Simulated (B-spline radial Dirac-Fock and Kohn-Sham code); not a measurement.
The computed values come from a radial B-spline solver: Dirac-Fock energy differences between relaxed states, corrected for Breit and QED terms. Free neutral atoms.

Q: Order these X-ray lines by photon energy, lowest first.
A. Hg Kβ2'
B. Th Kβ2'
C. Cf Kβ1
D. Tl Kβ2'
E. Np Kα2
F. Es Kβ1

A: A (82515.9 eV), D (84909.5 eV), E (97063.3 eV), B (108668.6 eV), C (129809.3 eV), F (133123.3 eV).
